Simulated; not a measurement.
Ionisation ladder of uranium, from U LXVII to U LXXXVIII. Each ion is in the ground configuration listed by NIST, and IE = E(next ion) - E(this ion). Calculated with a radial shooting solver on a logarithmic mesh with Libxc functionals: non-relativistic Kohn-Sham, TPSS, spin-polarised, spherical densities, point nucleus; open shells are filled with parallel spins first (spin-orbit coupling, left out, can overturn this in heavy ions); meta-GGA in the generalised Kohn-Sham scheme; relativity is left out, which matters for an element this heavy.

[
 {"species": "U LXVII", "configuration": "[Ar] 3d8", "E (hartree)": "-21554.4299", "IE, Delta-SCF (eV)": "7749.7", "IE, NIST (eV)": "7730", "kind": "theory", "error (eV)": "+19.7"},
 {"species": "U LXVIII", "configuration": "[Ar] 3d7", "E (hartree)": "-21269.6352", "IE, Delta-SCF (eV)": "7916.1", "IE, NIST (eV)": "7910", "kind": "theory", "error (eV)": "+6.1"},
 {"species": "U LXIX", "configuration": "[Ar] 3d6", "E (hartree)": "-20978.7243", "IE, Delta-SCF (eV)": "8082.8", "IE, NIST (eV)": "8090", "kind": "theory", "error (eV)": "-7.2"},
 {"species": "U LXX", "configuration": "[Ar] 3d5", "E (hartree)": "-20681.6855", "IE, Delta-SCF (eV)": "8301.3", "IE, NIST (eV)": "8260", "kind": "theory", "error (eV)": "+41.3"},
 {"species": "U LXXI", "configuration": "[Ar] 3d4", "E (hartree)": "-20376.6191", "IE, Delta-SCF (eV)": "8473.9", "IE, NIST (eV)": "8650", "kind": "theory", "error (eV)": "-176.1"},
 {"species": "U LXXII", "configuration": "[Ar] 3d3", "E (hartree)": "-20065.2079", "IE, Delta-SCF (eV)": "8647.3", "IE, NIST (eV)": "8830", "kind": "theory", "error (eV)": "-182.7"},
 {"species": "U LXXIII", "configuration": "[Ar] 3d2", "E (hartree)": "-19747.4265", "IE, Delta-SCF (eV)": "8821.2", "IE, NIST (eV)": "9030", "kind": "theory", "error (eV)": "-208.8"},
 {"species": "U LXXIV", "configuration": "[Ar] 3d1", "E (hartree)": "-19423.2547", "IE, Delta-SCF (eV)": "8995.3", "IE, NIST (eV)": "9210", "kind": "theory", "error (eV)": "-214.7"},
 {"species": "U LXXV", "configuration": "[Ar]", "E (hartree)": "-19092.6829", "IE, Delta-SCF (eV)": "9473.3", "IE, NIST (eV)": "9720", "kind": "theory", "error (eV)": "-246.7"},
 {"species": "U LXXVI", "configuration": "[Ne] 3s2 3p5", "E (hartree)": "-18744.5441", "IE, Delta-SCF (eV)": "9619.8", "IE, NIST (eV)": "9870", "kind": "theory", "error (eV)": "-250.2"},
 {"species": "U LXXVII", "configuration": "[Ne] 3s2 3p4", "E (hartree)": "-18391.0244", "IE, Delta-SCF (eV)": "9763.1", "IE, NIST (eV)": "10040", "kind": "theory", "error (eV)": "-276.9"},
 {"species": "U LXXVIII", "configuration": "[Ne] 3s2 3p3", "E (hartree)": "-18032.2378", "IE, Delta-SCF (eV)": "9957.4", "IE, NIST (eV)": "10200", "kind": "theory", "error (eV)": "-242.6"},
 {"species": "U LXXIX", "configuration": "[Ne] 3s2 3p2", "E (hartree)": "-17666.3116", "IE, Delta-SCF (eV)": "10106.3", "IE, NIST (eV)": "11410", "kind": "theory", "error (eV)": "-1303.7"},
 {"species": "U LXXX", "configuration": "[Ne] 3s2 3p1", "E (hartree)": "-17294.9130", "IE, Delta-SCF (eV)": "10252.0", "IE, NIST (eV)": "11600", "kind": "theory", "error (eV)": "-1348.0"},
 {"species": "U LXXXI", "configuration": "[Ne] 3s2", "E (hartree)": "-16918.1590", "IE, Delta-SCF (eV)": "10555.1", "IE, NIST (eV)": "11990", "kind": "theory", "error (eV)": "-1434.9"},
 {"species": "U LXXXII", "configuration": "[Ne] 3s1", "E (hartree)": "-16530.2652", "IE, Delta-SCF (eV)": "10709.5", "IE, NIST (eV)": "12160", "kind": "theory", "error (eV)": "-1450.5"},
 {"species": "U LXXXIII", "configuration": "[Ne]", "E (hartree)": "-16136.6968", "IE, Delta-SCF (eV)": "24811", "IE, NIST (eV)": "25260", "kind": "theory", "error (eV)": "-448.9"},
 {"species": "U LXXXIV", "configuration": "[He] 2s2 2p5", "E (hartree)": "-15224.9059", "IE, Delta-SCF (eV)": "25201", "IE, NIST (eV)": "25680", "kind": "theory", "error (eV)": "-478.5"},
 {"species": "U LXXXV", "configuration": "[He] 2s2 2p4", "E (hartree)": "-14298.7681", "IE, Delta-SCF (eV)": "25581", "IE, NIST (eV)": "26150", "kind": "theory", "error (eV)": "-569.2"},
 {"species": "U LXXXVI", "configuration": "[He] 2s2 2p3", "E (hartree)": "-13358.6923", "IE, Delta-SCF (eV)": "26108", "IE, NIST (eV)": "26590", "kind": "theory", "error (eV)": "-482.4"},
 {"species": "U LXXXVII", "configuration": "[He] 2s2 2p2", "E (hartree)": "-12399.2560", "IE, Delta-SCF (eV)": "26506", "IE, NIST (eV)": "31060", "kind": "theory", "error (eV)": "-4553.5"},
 {"species": "U LXXXVIII", "configuration": "[He] 2s2 2p1", "E (hartree)": "-11425.1613", "IE, Delta-SCF (eV)": "26894", "IE, NIST (eV)": "31640", "kind": "theory", "error (eV)": "-4746.1"}
]

Reference values: NIST Atomic Spectra Database (exp. = measured, semi-emp. = semi-empirical, theory = theoretical value adopted there). The ionisation energy per charge of the ion left behind rises most, in proportion, at U LXXXIII ([Ne]), from 130.60 to 298.93 eV. Relativity is left out here, which matters for elements this heavy. Open shells are spherical and high-spin; term and fine-structure splittings are not resolved.

Cost: 23 timed runs behind this took 0.05 to 0.11 s of wall time each (median 0.09 s), on one thread (processor not recorded).
